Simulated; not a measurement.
Reactions of `CCCCN`.

Gas-phase electronic energies from the program, PBE0-D4/def2-TZVP geometries. CCSD(T)/CBS adds triple-zeta CCSD(T) − MP2 to the extrapolated MP2 energy (def2 sets, frozen cores). This one scheme is used for every species. Functionals use def2-TZVPP. For Se outer-core shells are correlated without core-valence functions, which leaves a few kJ/mol of doubt a bond. Scalar relativity is left out up to krypton. One conformer a species, not always the lowest.

| reaction | PBE-D4 (eV) | ωB97M-V (eV) | r2SCAN-D4 (eV) | PBE0-D4 (eV) |
| --- | --- | --- | --- | --- |
| `CCCCN` + `OC(F)F` → `CCOC(F)F` + `CCN` | 0.36 | 0.37 | 0.33 | 0.38 |
| `CCCCN` + `N=C[SiH3]` → `NC/N=C/[SiH3]` + propane | -0.03 | 0.03 | -0.03 | -0.01 |
| `CCCCN` + `C[SeH]` → `C[Se]CN` + propane | -0.20 | -0.08 | -0.17 | -0.13 |
| `CCCCN` + dimethylamine → `CN(C)CCCN` + CH₄ | -0.04 | -0.02 | -0.04 | -0.01 |
| `CCCCN` + `CC(C)N` → `CCCCNC(C)C` + NH₃ | -0.07 | -0.06 | -0.06 | -0.06 |

Question: Give the CCSD(T)/CBS values in the same order. (An estimate is asked.)

Answer: Computed: 0.39, 0.03, -0.10, -0.01, -0.06 eV.

Largest T1 diagnostic: 0.012, for `N=C[SiH3]`.

Wall times of runs on species here: PBE0-D4/def2-TZVP vibrational analysis (10 runs), 1.7 s to 3.2 min each. They ran on 2 to 4 threads of AMD EPYC 7R13 or Arm Neoverse V2 (where recorded). Some shared hosts; development build.
